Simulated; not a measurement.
Results of a calculation; reference values are marked as such.
Species: Cu+. Configuration: [Ar] 3d10 (the NIST ground configuration). Code: a radial shooting solver on a logarithmic mesh with Libxc functionals. Model: non-relativistic Kohn-Sham, r2SCAN, spin-polarised, spherical densities, point nucleus; meta-GGA in the generalised Kohn-Sham scheme.

Normalised radial functions P(r) = r R(r), r in bohr:

```
   r/bohr * 3s (the largest magnitude, 1.27, reaches the edge; | marks zero)
  0.00463                             |  *
  0.00669                             |   *
 0.009666                             |    *
  0.01397                             |      *
  0.02018                             |       *
  0.02916                             |       *
  0.04212                             |      *
  0.06086                             | *
  0.08794                        *    |
   0.1271                *            |
   0.1836               *             |
   0.2652                         *   |
   0.3832                             |             *
   0.5537                             |                          *
      0.8                             |                       *
    1.165                             |           *
    1.684                             |  *
    2.432                             *
    3.514                             *
```

3s: eigenvalue -123.19 eV, 2 radial nodes at r = 0.0693, 0.292 bohr, <r> = 0.723 bohr, 90 % of the charge inside 1.08 bohr.

The run behind this needed 0.16 s of wall time on one thread (processor not recorded).
